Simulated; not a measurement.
Program: an electronic-structure code. Geometries: PBE0-D4/def2-TZVP. ΔE: electronic, gas phase. CCSD(T)/CBS is the MP2 limit (def2-TZVPP, def2-QZVPP) plus CCSD(T) − MP2 in def2-TZVPP, frozen cores. DFT in def2-TZVPP. HSE06 is defined as in plane-wave codes. Elements past krypton have def2 core potentials. For Ga, Sn outer-core shells are correlated without core-valence functions, which leaves a few kJ/mol of doubt a bond. Scalar relativity is left out up to krypton. One conformer a species, not always the lowest.

`F[CH2][GaH][SnH3]` + `[F][SnH3]` → `F[CH2][SnH2][F]` + `[GaH2][SnH3]`  (formal exchange of groups at a C–Ga bond)

Is it downhill or uphill in electronic energy at CCSD(T)/CBS, and by how much? (Estimate.)

Computed: Uphill: ΔE = +0.10 eV.

What do these levels give: PBE-D4, PBE0-D4, r2SCAN0-D4, HSE06-D4, B2PLYP, r2SCAN, CAM-B3LYP, HF/def2-SVP, MP2/def2-QZVPP, SCS-MP2/def2-QZVPP, MP2/CBS(def2), CCSD/CBS(def2)? (Best estimate.)

Computed: PBE-D4 0.11, PBE0-D4 0.11, r2SCAN0-D4 0.11, HSE06-D4 0.11, B2PLYP 0.10, r2SCAN 0.11, CAM-B3LYP 0.11, HF/def2-SVP 0.12, MP2/def2-QZVPP 0.10, SCS-MP2/def2-QZVPP 0.09, MP2/CBS(def2) 0.10, CCSD/CBS(def2) 0.10 eV.

Largest T1 diagnostic among the species: 0.014.

Leaving LDA and LC-ωPBE aside and taking each functional with its dispersion term where it has one, the values, not all of them listed here, spread over 0.02 eV, from revPBE-D4 to CAM-B3LYP-D4. LDA lies +0.04 eV from PBE without D4. At CCSD(T), def2-SVP lies +0.03 eV from the extrapolated value and def2-TZVPP +0.01 eV.

Wall-clock times of runs on species here (5 to 10 atoms): HSE06-D4/def2-TZVPP single point, 1.1 s; LC-wPBE/def2-TZVPP single point (3 runs), 1.2 to 5.5 s each; r2SCAN0-D4/def2-TZVPP single point (4 runs), 1.6 to 11 s each; PBE0-D4/def2-TZVP vibrational analysis (4 runs), 22 s to 5.2 min each. They ran on 2 threads of AMD EPYC 9B45 or Arm Neoverse V2 (where recorded). Some hosts were shared, and the program was a development build.
